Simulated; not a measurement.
Input (B3LYP-D3(BJ)/def2-TZVP):

Input:
```yaml
crystal:
  periodic: [false, false, false]
  atoms:
    - {symbol: C, position_ang: [2.34242991, -0.71247478, -0.21939986]}
    - {symbol: C, position_ang: [1.22448318, 0.21320707, 0.25273006]}
    - {symbol: N, position_ang: [-0.03843242, -0.33229998, -0.03867519]}
    - {symbol: C, position_ang: [-1.10279070, 0.57039486, -0.21177373]}
    - {symbol: C, position_ang: [-2.43518663, -0.07888618, 0.15374442]}
    - {symbol: H, position_ang: [2.18437653, -1.70943824, 0.18059083]}
    - {symbol: H, position_ang: [2.33935391, -0.77394869, -1.30438276]}
    - {symbol: H, position_ang: [3.30852191, -0.34009485, 0.11189243]}
    - {symbol: H, position_ang: [1.35905220, 1.23296310, -0.15472646]}
    - {symbol: H, position_ang: [1.30247044, 0.31480317, 1.35135976]}
    - {symbol: H, position_ang: [-0.96136428, 1.51786413, 0.34151625]}
    - {symbol: H, position_ang: [-1.13795290, 0.84731479, -1.28190492]}
    - {symbol: H, position_ang: [-2.46303782, -0.29345179, 1.21881335]}
    - {symbol: H, position_ang: [-2.54601886, -1.01377626, -0.38731445]}
    - {symbol: H, position_ang: [-3.26065859, 0.58280935, -0.09649888]}
basis:
  gaussian:
    orbitals: def2-TZVP
hamiltonian:
  xc: b3lyp
  dispersion: d3bj
magnetization: {spin_polarized: true, initial_magnetization: 1}
relax: {f_tol: 0.002, max_steps: 150}
```

End of the output:

```
integrals: 0.12 GiB planned
1315 factors; their error is unknown
0.29 GiB of the device are held for the grids
1.17 GiB of device memory are held for the factors and their scratch space
mean field: 1.24 GiB planned
mean field -5802.20622428 eV, -213.2271458657 hartree, gradient 1.8e-5 eV, S^2 0.754250; 0 other end points of the search recorded, 0 dependent functions left out
the calculation of the forces begins
reference -5802.20654418 eV, -213.2271576217 hartree; 21, 20 occupied and 194, 195 virtual orbitals, 1315 factors
relax step  18: F+E_penalty+E_count = -5802.64428450 eV  Δ(F+E_penalty+E_count) = -2.859e-6 eV  max|allowed force component| = 1.836e-3 eV/Å  Δτ_max = 0.0079 Å  (35 SCF iters, accepted)
these checks for a lower state are left out or cut short: starts, cluster_reference, orbital_swaps, neighbouring_geometries, increment
integrals: 0.12 GiB planned
1315 factors; their error is unknown
0.30 GiB of the device are held for the grids
1.17 GiB of device memory are held for the factors and their scratch space
mean field: 1.24 GiB planned
mean field -5802.20622342 eV, -213.2271458342 hartree, gradient 1.7e-5 eV, S^2 0.754250; 0 other end points of the search recorded, 0 dependent functions left out
the calculation of the forces begins
reference -5802.20654332 eV, -213.2271575901 hartree; 21, 20 occupied and 194, 195 virtual orbitals, 1315 factors
relax step  19: F+E_penalty+E_count = -5802.64428490 eV  Δ(F+E_penalty+E_count) = -4.075e-7 eV  max|allowed force component| = 8.979e-4 eV/Å  Δτ_max = 0.0025 Å  (36 SCF iters, accepted)
integrals: 0.12 GiB planned
1315 factors; their error is unknown
0.30 GiB of the device are held for the grids
1.17 GiB of device memory are held for the factors and their scratch space
mean field: 1.24 GiB planned
mean field evaluation 160: about -5802.2365 eV, gradient 1.7e-1 eV
mean field -5802.20622342 eV, -213.2271458342 hartree, gradient 1.7e-5 eV, S^2 0.754250; 1 other end points of the search recorded, 0 dependent functions left out
the calculation of the forces begins
reference -5802.20654332 eV, -213.2271575901 hartree; 21, 20 occupied and 194, 195 virtual orbitals, 1315 factors
Total energy: -5802.64460480 eV, -213.2432560526 hartree
Atom 0 at     2.375594    -0.763355    -0.110802 Å, force     0.000088    -0.000478    -0.000492 eV/Å
Atom 1 at     1.252265     0.257313    -0.011153 Å, force     0.000305     0.000841     0.000779 eV/Å
Atom 2 at    -0.042604    -0.362508    -0.031586 Å, force     0.000007    -0.000344    -0.000305 eV/Å
Atom 3 at    -1.121716     0.579988     0.060597 Å, force     0.000018     0.000898    -0.000204 eV/Å
Atom 4 at    -2.480393    -0.103360     0.036356 Å, force    -0.000282    -0.000478     0.000354 eV/Å
Atom 5 at     2.327494    -1.466321     0.721775 Å, force    -0.000100     0.000306    -0.000182 eV/Å
Atom 6 at     2.291937    -1.333652    -1.036772 Å, force     0.000165    -0.000008     0.000189 eV/Å
Atom 7 at     3.350725    -0.272766    -0.093519 Å, force    -0.000196     0.000004     0.000025 eV/Å
Atom 8 at     1.322885     0.987089    -0.835058 Å, force    -0.000051    -0.000491     0.000236 eV/Å
Atom 9 at     1.358155     0.855409     0.909417 Å, force    -0.000114    -0.000018    -0.000276 eV/Å
Atom 10 at    -1.009314     1.177579     0.980728 Å, force    -0.000156    -0.000378    -0.000378 eV/Å
Atom 11 at    -1.044084     1.308469    -0.763816 Å, force     0.000132    -0.000161     0.000182 eV/Å
Atom 12 at    -2.572052    -0.800062     0.870538 Å, force    -0.000113     0.000085    -0.000170 eV/Å
Atom 13 at    -2.607063    -0.668194    -0.888079 Å, force     0.000178     0.000248     0.000231 eV/Å
Atom 14 at    -3.286583     0.629356     0.107345 Å, force     0.000118    -0.000026     0.000010 eV/Å
Dipole moment:     0.043827     0.317350     0.022908 e Å
```

It need not be the lowest isomer of its formula.
